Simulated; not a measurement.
The gradient vanishes at this geometry of F2H2O2Si (drawn as O[Si](O)(F)F) (point group C2v).

```xyz
7

O     -1.6631     0.2705     0.0000
Si     0.0000     0.2639     0.0000
O      1.6631     0.2705     0.0000
F      0.0000     1.8892     0.0000
F      0.0000    -1.4191     0.0000
H     -2.0142    -0.6376     0.0000
H      2.0142    -0.6376     0.0000
```
Charge 0, spin multiplicity 1.

### Question
A frequency calculation with PBE-D3(BJ)/def2-TZVP, restricted follows. What does it show?

### Answer
First-order saddle, 196i cm⁻¹. Harmonic wavenumbers (cm⁻¹): 196i, 401, 422, 444, 460, 565, 610, 622, 717, 855, 949, 998 (the lowest ones). The lowest imaginary mode moves mainly H7, H6, O1, O3, F5. Stepping along it and relaxing lowers the energy by 47.8 kcal/mol: the bonds are kept (that point against this one: F–Si 1.59/1.61 against 1.63/1.68 Å; sorted bond angles differing by up to 70°; F–Si–O–H torsions 35/153° against 0/180°), and the point group is then Cs (first-order saddle, 216i cm⁻¹). Further pushes lead 1.58 kcal/mol lower still, to a minimum (same bonds; C1). The finite-difference Hessian keeps the D3 coordination weights fixed.
